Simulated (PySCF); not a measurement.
Compound: W(CO)6, C6O6W (singlet state).
Bonds: W1–C2, W1–C4, W1–C6, W1–C8, W1–C10, W1–C12, C2–O3, C4–O5, C6–O7, C8–O9, C10–O11, C12–O13.

The calculation used PBE0-D3(BJ)/def2-SVP geometry optimisation, gas phase, def2 core potentials past Kr (PySCF 2.14.0).

Question: How far are the bound atoms from W1?

Answer: 6 atoms: C10 2.072 Å, C8 2.072 Å, C4 2.072 Å, C2 2.072 Å, C6 2.073 Å, C12 2.073 Å. The nearest atom not counted as bound is O11, at 3.21 Å (others tie with it).

Question: List the angles at W1.

Answer: 
```tsv
angle	degrees	distance of the outer atoms (Å)
C10–W1–C12	180.0	4.14
C6–W1–C8	180.0	4.14
C2–W1–C4	179.9	4.14
C8–W1–C10	90.1	2.93
C6–W1–C12	90.1	2.93
C4–W1–C12	90.1	2.93
C4–W1–C6	90.0	2.93
C2–W1–C8	90.0	2.93
C2–W1–C10	90.0	2.93
C2–W1–C6	90.0	2.93
C2–W1–C12	90.0	2.93
C4–W1–C10	90.0	2.93
C4–W1–C8	89.9	2.93
C8–W1–C12	89.9	2.93
C6–W1–C10	89.8	2.93
```

Question: What is the shape at W1?

Answer: Octahedral: the three widest angles are 180.0°, 180.0° and 179.9°, the others run from 89.8° to 90.1°.

Question: What are the other bond lengths?

Answer: C2–O3 and 5 like bonds 1.142 Å.

Question: Give some angles away from the centre.

Answer: W1–C2–O3 179.8°.

Question: What are the rotational constants (commonest isotopes, rigid rotor)?

Answer: A = 583.5, B = 582.9, C = 582.1 MHz: a spherical top.

Point group: Oh (tolerance 0.08 Å). Charge 0, singlet. No PBE0-D3(BJ)/def2-SVP frequencies stand behind this structure, so it isn't proved a minimum.

The PBE0-D3(BJ)/def2-SVP geometry optimisation behind this (13 atoms in its input) needed 2.5 min on 2 threads of Arm Neoverse V2, with a peak memory of 0.95 GiB. The host was shared with other jobs, which can slow a run.
